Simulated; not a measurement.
Breaking a bond: BrLi, triplet (an excited spin state: the ground state is a singlet).

Computed with: ROHF/cc-pVDZ; FCI = full CI/cc-pVDZ, cores with 3d frozen run with an electronic-structure code.

Energies relative to the lowest point of each curve between 3.62 and 5.49 Å, where full CI is lowest, in eV:

```tsv
R / Å	ROHF
2.42	0.336
2.60	0.214
2.68	0.181
2.94	0.119
3.12	0.095
3.34	0.074
3.62	0.052
3.96	0.031
4.42	0.013
4.84	0.004
5.49	0.000
7.26	0.002
```

Q: Predict the corresponding FCI column.

A: 2.42: 0.191; 2.60: 0.080; 2.68: 0.053; 2.94: 0.013; 3.12: 0.005; 3.34: 0.002; 3.62: 0.001; 3.96: 0.001; 4.42: 0.000; 4.84: 0.000; 5.49: 0.003; 7.26: 0.010 (eV).
